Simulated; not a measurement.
Results of a calculation; reference values are marked as such.
All-electron atom: the einsteinium ion Es+ in [Rn] 5f11 7s1. Level of theory: scalar-relativistic Kohn-Sham, r2SCAN, spin-polarised, spherical densities, finite nucleus; open shells are filled with parallel spins first (spin-orbit coupling, left out, can overturn this in heavy ions); meta-GGA in the generalised Kohn-Sham scheme; Fermi nuclear charge, rms radius 5.85 fm (estimated from 0.836 A^(1/3) + 0.57 fm) (a radial shooting solver on a logarithmic mesh with Libxc functionals).

Radial electron density D(r) = 4 pi r^2 rho(r):

```
   r/bohr * D(r) (the largest magnitude, 199, reaches the edge; | marks zero)
 0.001328 |            *
 0.001558 |              *
 0.001828 |                 *
 0.002146 |                    *
 0.002518 |                       *
 0.002955 |                          *
 0.003468 |                              *
 0.004069 |                                 *
 0.004775 |                                    *
 0.005604 |                                      *
 0.006524 |                                       *
 0.007656 |                                        *
 0.008984 |                                       *
  0.01054 |                                     *
  0.01237 |                                   *
  0.01452 |                                  *
  0.01704 |                                   *
  0.01999 |                                     *
  0.02346 |                                          *
  0.02754 |                                               *
  0.03231 |                                                    *
  0.03792 |                                                      *
   0.0445 |                                                    *
  0.05222 |                                               *
  0.06128 |                                           *
  0.07191 |                                           *
  0.08439 |                                               *
  0.09904 |                                                    *
   0.1162 |                                                    *
   0.1364 |                                             *
     0.16 |                                     *
   0.1878 |                                 *
   0.2204 |                                    *
   0.2587 |                                       *
   0.3035 |                                   *
   0.3562 |                          *
    0.418 |                 *
   0.4905 |             *
   0.5756 |             *
   0.6755 |            *
   0.7927 |          *
   0.9303 |       *
    1.083 |     *
    1.271 |    *
    1.491 |  *
     1.75 | *
    2.054 |*
     2.41 |*
    2.828 *
    3.319 *
    3.895 *
    4.571 *
    5.364 *
    6.295 *
    7.387 *
    8.669 *
    10.17 *
```

D(r) has 4 maxima, at r = 0.00736, 0.0379, 0.107, 0.261 bohr, and minima at 0.0154, 0.0669, 0.186 bohr, inside which lie 1.82, 10.71, 30.16 electrons.

Cost: the calculation behind this took 0.46 s of wall time on one thread (processor not recorded).
